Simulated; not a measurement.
Calculated with an electronic-structure code (gas phase, PBE0-D4/def2-TZVP geometries, no zero-point term in ΔE). CCSD(T)/CBS adds triple-zeta CCSD(T) − MP2 to the extrapolated MP2 energy (def2 sets, frozen cores). Functionals use def2-TZVPP. def2 core potentials past Kr. For Ga, Ta outer-core shells are correlated without core-valence functions, which leaves a few kJ/mol of doubt a bond. Scalar relativity is left out up to krypton. One conformer a species, not always the lowest.

Consider the redistribution: `C[CH2][GaH][CH3]` + `[NH]=[Ta]([Cl])([Cl])[Cl]` → `C[CH2][GaH][Cl]` + `[CH3][Ta](=[NH])([Cl])[Cl]`.

```
         level  ΔE (kcal/mol)  difference from CCSD(T)/CBS
        PBE-D4            4.6                          0.3
      BHLYP-D4            3.2                         -1.1
  CAM-B3LYP-D4            4.0                         -0.3
      PBE-QIDH            4.5                          0.2
           PBE            4.3                          0.0
          BLYP            3.9                         -0.4
        r2SCAN            4.0                         -0.3
          PBE0            3.8                         -0.5
         BHLYP            2.8                         -1.5
     CAM-B3LYP            3.8                         -0.5
       LC-ωPBE            4.2                         -0.1
   HF/def2-SVP            0.6                         -3.7
  MP2/def2-SVP            4.7                          0.4
MP2/def2-TZVPP            6.1                          1.8
  HF/CBS(def2)            1.0                         -3.3
 MP2/CBS(def2)            6.1                          1.8
   CCSD(T)/CBS            4.3                            0
```

Largest T1 diagnostic among the species: 0.017.

At CCSD(T), def2-SVP lies −1.1 kcal/mol from the extrapolated value and def2-TZVPP −0.0 kcal/mol. In def2-TZVPP, CCSD(T) changes the Hartree–Fock value by +3.3 kcal/mol (the triples alone add +0.8 kcal/mol) and MP2 changes it by +5.0 kcal/mol. From BLYP to BHLYP (50 % exact exchange), in def2-TZVPP and without D4, ΔE moves by −1.0 kcal/mol.

CCSD(T)/CBS has its own doubt, a few kJ/mol and more with outer-core shells, so smaller differences from it don't rank the levels.

Wall-clock times of runs on species here (6 to 13 atoms): LC-wPBE/def2-TZVPP single point, 2.2 s; PBE0-D4/def2-TZVPP single point (4 runs), 2.1 to 5.5 s each; CAM-B3LYP-D4/def2-TZVPP single point (4 runs), 2.3 to 6 s each; B3LYP-D4/def2-TZVPP single point (4 runs), 3.1 to 8 s each; PBE0-D4/def2-TZVP relaxation (4 runs), 13 to 42 s each; CCSD(T)/def2-TZVPP single point (4 runs), 3.1 to 6.9 min each. They ran on 4 threads (processor not recorded). The program was a development build.
